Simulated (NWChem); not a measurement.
|  | SMILES | formula | geometry optimised at |
|---|---|---|---|
| A | [NH2][GeH] | GeNH3, singlet | PBE0/def2-SVP |
| B | [BeH][CH3] | CH4Be | PBE-D3(BJ)/def2-SVP |
| C | [SiH3][Cd][SH] | CdSiH4S | PBE0/def2-SVP |
| D | [Cd]([F])[CH3] | CH3CdF | PBE0/def2-SVP |

Question: Rank by lowest singlet excitation energy, lowest first, as NWChem gives it at PBE/def2-SVP, full TDDFT; def2 core potentials past Kr. Flexible species stand in one conformer each, which need not be the lowest.

Answer: A (3.61 eV), C (3.95 eV), D (5.75 eV), B (6.11 eV)
